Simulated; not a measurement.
`C[B](Cl)[InH2]` + `O[SiH3]` → `CB(Cl)O[SiH3]` + `[InH3]` at 400 K and 1 bar (cleavage of the B–In bond).

Isolated molecules relaxed with PBE0-D4/def2-TZVP; ΔE leaves out vibrations. CBS: MP2 limit from def2 TZ/QZ plus the TZ coupled-cluster correction, frozen cores. Elements past krypton have def2 core potentials. For In outer-core shells are correlated without core-valence functions, which leaves a few kJ/mol of doubt a bond. One conformer a species, not always the lowest.

| species | CCSD(T)/CBS energy (Eh) | H − E (kJ/mol) | S (J/(mol·K)) |
| --- | --- | --- | --- |
| `C[B](Cl)[InH2]` | -715.45322 | 172.0 | 401.9 |
| `O[SiH3]` | -366.69042 | 120.0 | 276.4 |
| `CB(Cl)O[SiH3]` | -890.63314 | 224.9 | 401.5 |
| `[InH3]` | -191.56739 | 59.8 | 243.4 |

H − E and S are ideal-gas, rigid-rotor, harmonic terms from PBE0-D4/def2-TZVP, for one conformer and one mirror image of each species. 1 Eh = 2625.50 kJ/mol, R = 8.31446 J/(mol·K).

Task: By hand: ΔE, ΔH, ΔS and ΔG.

Result: ΔE = (-890.63314) + (-191.56739) − (-715.45322) − (-366.69042) = -0.05689 Eh = -149.4 kJ/mol. Δ(H − E) = 224.9 + 59.8 − 172.0 − 120.0 = -7.3, so ΔH = -156.7 kJ/mol. ΔS = 401.5 + 243.4 − 401.9 − 276.4 = -33.4 J/(mol·K). ΔG = -156.7 − 400 × (-33.4)/1000 = -143.3 kJ/mol.

Task: By hand: the equilibrium constant, and the temperature at which ΔG would vanish if ΔH and ΔS stayed fixed.

Result: log₁₀ K = −ΔG/(RT ln 10) = 18.7. ΔG = 0 at ΔH/ΔS = 4692 K, far beyond where these terms or the molecules hold.

ΔH outweighs TΔS. A doubt of 5 kJ/mol in ΔE shifts log₁₀ K by 0.7 here. Other conformers and mirror images would add mixing entropy, several J/(mol·K) or more a flexible species. These are equilibria of isolated gas molecules and say nothing of rates. Largest T1 diagnostic: 0.014 (customary marks: 0.02 for closed shells, 0.045 for open ones).

Wall-clock times of runs on species here (4 to 11 atoms): PBE0-D4/def2-TZVP relaxation (4 runs), 6 to 55 s each on 2 to 4 threads, plus one NVIDIA H100 GPU for one of the runs; PBE0-D4/def2-TZVP vibrational analysis (4 runs), 22 s to 2.5 min each on 2 to 4 threads, plus one NVIDIA H100 GPU for one of the runs. The processor was AMD EPYC 7R13 (where recorded). Some hosts and some GPUs were shared, and the program was a development build.
